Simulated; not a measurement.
Values are calculated unless marked as measured or tabulated.
Correlation energies from several functionals, in hartree. Species: Hg [Hg]; Cr [Ar] 3d5 4s1; Po61+ [Ar] 3d5. Code: a radial shooting solver on a logarithmic mesh with Libxc functionals. Model: non-relativistic Kohn-Sham, exchange-only B88, spin-polarised, spherical densities, point nucleus. Every spin shell is full or empty, so the densities are truly spherical. Functionals are evaluated on that one density, not self-consistently.

PW92: Hg -8.3194; Cr -1.9348; Po61+ -3.0123
Wigner: Hg -4.3251; Cr -1.1070; Po61+ -1.1968
Chachiyo: Hg -8.2278; Cr -1.8982; Po61+ -2.9778
PBE: Hg -4.8996; Cr -0.98104; Po61+ -1.2333
PBEsol: Hg -5.4849; Cr -1.1334; Po61+ -1.4406
LYP: Hg -4.3428; Cr -1.0062; Po61+ -1.2352
P86: Hg -5.5075; Cr -1.1147; Po61+ -1.8102
AM05: Hg -7.8380; Cr -1.7730; Po61+ -2.7861
revTPSS: Hg -4.9411; Cr -0.99982; Po61+ -1.2476
Tao-Mo: Hg -4.7901; Cr -0.92167; Po61+ -1.1817

Timing: 3 timed runs behind this took 0.11 to 0.28 s of wall time each, on one thread (processor not recorded).
